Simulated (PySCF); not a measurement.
Calculation: B3LYP-D3(BJ)/def2-TZVP // PBE0-D4/def2-TZVP (PySCF). All species are isolated molecules in the gas phase. One relaxed conformer stands for a flexible species; it need not be the lowest. B3LYP has the VWN-RPA correlation part, as in Gaussian. Excitations are Tamm–Dancoff values on a coarser integration grid. The basis has no diffuse functions, so Rydberg states are missing or too high.

Reference species (SMILES): `BC(=C)C(=C)N` (neutral, multiplicity 1).

The LUMO comes out as -2.18 eV, the S1 excitation (TDA) comes out as 3.24 eV and the T1 excitation (TDA) is 2.44 eV. The S1 oscillator strength is 0.047.

After one change: the LUMO rises by 0.23 eV; the S1 excitation (TDA) rises by 0.77 eV; the T1 excitation (TDA) decreases by 0.23 eV; the S1 oscillator strength goes up by 0.569.

Q: Which change was made? The new species is one of these.
(A) `B/C(N)=C/C=C`
(B) `B/C=C/C(=C)N`
(C) `B/C=C\C=C/N`
(D) `B/C=C/C=C/N`

A: C, `B/C=C\C=C/N`
